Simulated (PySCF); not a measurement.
# Two-component Hartree-Fock for Fm(61+) (fermium, charge +61)

Start: [Kr] 4d3; 4d3/2 filled at m_j = -1/2, +1/2, +3/2. Calculated with PySCF 2.14 in an uncontracted even-tempered set (16 s from 11 bohr⁻², ratio 2.8; 14 p from 14 bohr⁻², ratio 2.8; 9 d from 14 bohr⁻², ratio 2.8; 3 f from 53 bohr⁻², ratio 3): generalised Hartree-Fock with the X2C-1e Hamiltonian and a Gaussian nucleus; one run each with spin-orbit coupling (SO) switched off, then screened by Boettger's factors.

```csv
spinor shell,electrons,"ε, spin-free (eV)","ε, screened SO (eV)",weight of nominal j (screened SO),"rms radius, screened SO (bohr)"
1s1/2,2,-146508.9,-146364.1,1.000,0.0134
2s1/2,2,-31391.2,-31340.7,1.000,0.0543
2p1/2,2,-26028.4,-30417.7,1.000,0.0451
2p3/2,4,-26028.4,-24565.9,1.000,0.0557
3s1/2,2,-10756.3,-10736.8,1.000,0.138
3p1/2,2,-9261.6,-10326.1,1.000,0.130
3p3/2,4,-9261.6,-8888.0,1.000,0.150
3d3/2,4,-8120.5,-8283.0,1.000,0.129
4s1/2,2,-4991.7,-4984.1,1.000,0.288
4p1/2,2,-4451.8,-4816.6,1.000,0.281
4p3/2,4,-4451.8,-4320.7,1.000,0.312
4d3/2,3,-4027.0,-4073.7,1.000,0.295
```

Question: Where does 3d5/2 lie, and what is the 3d spin-orbit splitting (screened SO)?

Answer: At -7995.9 eV, 287.15 eV above 3d3/2.

```tsv
quantity	spin-free	screened SO
E (hartree)	-31634.66366	-31795.14930
M_J	3/2	3/2
⟨J²⟩	6.750	3.752
⟨L²⟩	12.000	7.688
⟨S²⟩	3.750	2.308
```

Each row is a mean over spinors that exchange with the open shell spreads, by up to 19.144 eV (4p1/2).

Breit and QED terms are absent; they matter most for the inner s and p1/2 levels.

Densities and radii are taken from the X2C orbitals without a picture-change correction, which distorts them close to the nucleus.

Without spin-orbit coupling the j labels of p, d and f shells carry no meaning; the spin-free column gives the mean over the occupied spinors of each nl shell, and its ⟨J²⟩ belongs to a mixture of degenerate components.

Time and hardware: of two timed runs behind this, the shorter needed 8.6 s of wall time and the longer 20 s, on one thread of Arm Neoverse V1. The hosts were shared with other jobs, which can slow a run. Work shared with other runs, such as the integrals, isn't counted.
